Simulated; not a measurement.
Input (PBE/def2-TZVPD):

Input:
```yaml
crystal:
  periodic: [false, false, false]
  atoms:
    - {symbol: C, position_ang: [-1.04362215, 0.14891845, -0.14969924]}
    - {symbol: S, position_ang: [0.55418527, -0.01630678, 0.03077809]}
    - {symbol: H, position_ang: [-1.39596080, 0.95534934, -0.78706621]}
    - {symbol: H, position_ang: [-1.76903875, -0.49975121, 0.32998966]}
    - {symbol: H, position_ang: [0.55976817, -1.08820041, 0.86282249]}
basis:
  gaussian:
    orbitals: def2-TZVPD
hamiltonian:
  xc: {name: PBE}
total_charge: 1
output: {forces: true}
```

Output:

```
WARN dft: RAYON_NUM_THREADS=1 ignored (pool sized by the plan → 1); use --threads N
Functional definition: PBE
integrals: 0.03 GiB planned
620 factors; their error is unknown
mean field: 0.25 GiB planned
mean field evaluation 1: about -11891.7885 eV, gradient 8.0e1 eV
mean field evaluation 2: about -11860.1107 eV, gradient 1.2e2 eV
mean field evaluation 4: about -11906.3962 eV, gradient 1.2e1 eV
mean field evaluation 8: about -11906.7863 eV, gradient 1.7e-1 eV
mean field evaluation 16: about -11906.7653 eV, gradient 5.5e-5 eV
mean field -11906.76532984 eV, -437.5655551762 hartree, gradient 5.5e-5 eV, S^2 0.000000; 0 other end points of the search recorded, 0 dependent functions left out
the calculation of the forces begins
reference -11906.76535869 eV, -437.5655562363 hartree; 12, 12 occupied and 98, 98 virtual orbitals, 620 factors
Total energy: -11906.76535869 eV, -437.5655562363 hartree
Atom 0 at    -1.043622     0.148918    -0.149699 Å, force    -0.015900    -0.038281     0.029189 eV/Å
Atom 1 at     0.554185    -0.016307     0.030778 Å, force     0.319732     0.229646    -0.167765 eV/Å
Atom 2 at    -1.395961     0.955349    -0.787066 Å, force    -0.082866     0.237974    -0.187393 eV/Å
Atom 3 at    -1.769039    -0.499751     0.329990 Å, force    -0.204663    -0.188332     0.139465 eV/Å
Atom 4 at     0.559768    -1.088200     0.862822 Å, force    -0.016303    -0.241007     0.186504 eV/Å
Dipole moment:    -0.289651    -0.126844     0.088967 e Å
```
